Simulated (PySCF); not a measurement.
## NQR parameters of `[SiH3]C[O][InH2]`, CH₇InOSi

Bonds (- single, = double, # triple, : aromatic): Si1-C2 1.903 Å, C2-O3 1.392 Å, O3-In4 2.008 Å. Si1 carries H5, H6, H7; C2 carries H8, H9; In4 carries H10, H11.

Calculated values (PySCF 2.14.0): field gradients with picture change, PBE0/pcJ-1 (dyall-v2z on In, pcJ-1 with s functions decontracted on Si), spin–orbit X2C-1e with SNSO screening, isolated molecule, Gaussian nuclear model, structure from PBE0-D3(BJ)/def2-SVP.

Quadrupole moments (barn): 115In 0.77, 17O -0.02558.

Problem. Give Vzz, the asymmetry η and eQq/h.

Solution. 
```json
{"nucleus": "115In", "atoms": "In4", "Vzz (au)": "5.783", "η": "0.61", "eQq/h (MHz)": "1046.2"}
{"nucleus": "17O", "atoms": "O3", "Vzz (au)": "1.736", "η": "0.13", "eQq/h (MHz)": "-10.43"}
```

Problem. What do the heavy atoms' gradients become without picture change, and without relativity?

Solution. 
```
atoms  with picture change  without  non-relativistic
  In4                5.783    6.315             5.270
```

Vzz in au. Without picture change the untransformed operator acts on decoupled orbitals, whose amplitude near the nucleus is too large.

Run times: of two timed runs behind this (inputs of 11 atoms), the shorter took 51 s of wall time and the longer 2.9 min, on one thread of Arm Neoverse V2. The hosts were shared with other jobs, which can slow a run.
